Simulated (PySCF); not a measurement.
## `C=C[C@@H]1CO[C@@H]1C#N`, C6H7NO

Molfile (atoms numbered from 1):
```
C6H7NO
     RDKit          3D

 15 15  0  0  0  0  0  0  0  0999 V2000
   -2.0707   -0.9801   -0.4249 C   0  0  0  0  0  0  0  0  0  0  0  0
   -0.9011   -0.3766   -0.5280 C   0  0  0  0  0  0  0  0  0  0  0  0
   -0.1886    0.2427    0.6224 C   0  0  2  0  0  0  0  0  0  0  0  0
    0.4039    1.6458    0.3973 C   0  0  0  0  0  0  0  0  0  0  0  0
    1.7267    1.1911    0.6858 O   0  0  0  0  0  0  0  0  0  0  0  0
    1.2964   -0.1658    0.8345 C   0  0  2  0  0  0  0  0  0  0  0  0
    1.8432   -1.0520   -0.1697 C   0  0  0  0  0  0  0  0  0  0  0  0
    2.2696   -1.7432   -0.9738 N   0  0  0  0  0  0  0  0  0  0  0  0
   -2.5868   -1.0626    0.5176 H   0  0  0  0  0  0  0  0  0  0  0  0
   -2.5612   -1.4143   -1.2780 H   0  0  0  0  0  0  0  0  0  0  0  0
   -0.3960   -0.3056   -1.4820 H   0  0  0  0  0  0  0  0  0  0  0  0
   -0.7777    0.1588    1.5361 H   0  0  0  0  0  0  0  0  0  0  0  0
    0.3191    2.0164   -0.6284 H   0  0  0  0  0  0  0  0  0  0  0  0
    0.0799    2.4184    1.0981 H   0  0  0  0  0  0  0  0  0  0  0  0
    1.5389   -0.5649    1.8287 H   0  0  0  0  0  0  0  0  0  0  0  0
  1  2  2  0
  2  3  1  0
  3  4  1  0
  4  5  1  0
  5  6  1  0
  6  7  1  0
  7  8  3  0
  6  3  1  0
  1  9  1  0
  1 10  1  0
  2 11  1  0
  3 12  1  1
  4 13  1  0
  4 14  1  0
  6 15  1  1
M  END
```

Level of theory: TDDFT B3LYP/def2-SVPD circular dichroism and optical rotation, one conformer, gas phase (PySCF). Geometry: GFN2-xTB.

The molecule is flexible and this is one conformer; a measurement averages over conformers.

(1) Assign R or S to each stereocentre.

(2) List the lowest 8 singlet excitations with oscillator and rotatory strengths.

## Answers

(1) C3 R, C6 S.

(2) Rotatory strengths R in 10⁻⁴⁰ esu² cm², velocity form and length form (origin at the centre of mass); f in length form.
```
state  E (eV)  λ (nm)       f  R (velocity)  R (length)                                    main
    1    6.24     199   0.005         -15.9       -15.9    HOMO−1→LUMO+1 0.77, HOMO−1→LUMO 0.22
    2    6.39     194   0.002          +4.9        +4.9        HOMO→LUMO+1 0.79, HOMO→LUMO 0.18
    3    6.52     190  0.0003          -0.9        -0.8    HOMO−1→LUMO 0.77, HOMO−1→LUMO+1 0.21
    4    6.98     178   0.011         +20.7       +20.6    HOMO→LUMO+2 0.76, HOMO−1→LUMO+2 0.19
    5    7.00     177   0.009         +10.5       +10.2    HOMO−1→LUMO+2 0.78, HOMO→LUMO+2 0.19
    6    7.21     172   0.039          -5.3        -5.5  HOMO−2→LUMO+1 0.43, HOMO−3→LUMO+1 0.32
    7    7.24     171   0.365         +91.2       +91.7        HOMO→LUMO 0.59, HOMO→LUMO+1 0.17
    8    7.50     165   0.019         -46.8       -47.0                        HOMO−2→LUMO 0.80
```

Among the states computed, the strongest CD band (largest |R|) is state 7. The largest dissymmetry factor in size, g = 4R/(D+G), with D and G the electric and magnetic dipole strengths, is -0.03 for state 1 (velocity form, f = 0.005), among bands with |R| over 0.5. The mirror image has the same energies and oscillator strengths and all R with the opposite sign.

The PySCF run behind this (15 atoms in its input) took 52 s on one thread of Arm Neoverse V2, with a peak memory of 0.87 GiB. The host was shared with other jobs.
